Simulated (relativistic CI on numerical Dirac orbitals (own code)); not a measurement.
What each ingredient does to the levels of Pu XXXIX

Base calculation: Dirac-Coulomb-Breit CI, separate exchange-only KLI orbitals for each configuration, model QED, unscaled Slater integrals.

Configuration list (outside the closed core [Ar] 3d10): 4s2 4p6 4d10 4f10, 4s2 4p6 4d9 4f11, 4s2 4p6 4d10 4f9 5s, 4s2 4p6 4d8 4f12, 4s2 4p6 4d10 4f8 5s2, 4s2 4p6 4d10 4f9 5p, 4s2 4p5 4d10 4f11, 4s2 4p6 4d10 4f8 5s 5p, 4s2 4p6 4d9 4f10 5s, 4s 4p6 4d10 4f11, 4s2 4p4 4d10 4f12, 4s2 4p6 4d10 4f9 6s, 4p6 4d10 4f12, 4s 4p6 4d9 4f12, 4s 4p5 4d10 4f12, 4p6 4d10 4f11 5s. Levels of other configurations are missing.

Variants: (1) non-relativistic limit. Shifts of the energy above 4s2 4p6 4d10 4f10 5I_8, in cm⁻¹, for the lowest level and the first level of each name with at least 55 % of one term (blank where a level changes its place among those of its configuration and J or its character, or is not in the variant):

| Level | Base | Δ(1) |
| --- | --- | --- |
| 4s2 4p6 4d10 4f10 5I_8 | 0.0 | 0.0 |
| 4s2 4p6 4d10 4f10 5I_7 | 99703.1 | -99703.1 |
| 4s2 4p6 4d10 4f10 3L_9 | 163153.6 | -80123.8 |
| 4s2 4p6 4d10 4f10 3M_10 | 187040.5 | -87085.1 |
| 4s2 4p6 4d10 4f10 3P_0 | 193660.9 | -108241.0 |
| 4s2 4p6 4d10 4f10 5F_2 | 260715.6 |  |
| 4s2 4p6 4d10 4f10 3M_9 | 286239.8 | -186284.4 |

At this charge energies of transitions that change n are usually good to better than 1 %, and those within a shell (Δn = 0) to a few per cent. Terms inside the open d or f shell come out too wide with unscaled integrals, by 10 to 20 % near the neutral atom and by less at high charge.

Ionisation energy from one configuration of each of the two ions, the ground ones as tabulated or assumed: base 1706.17 eV. The NIST ASD value (theoretical) is 1660 ± 80 eV.

LS names give the leading component of a level, which can be under half, so a name can repeat, a term be missing and a line seem to break the LS rules.

Timing: of two timed runs behind this, the shorter needed 9.1 s of wall time and the longer 12 s, on one thread (processor not recorded).
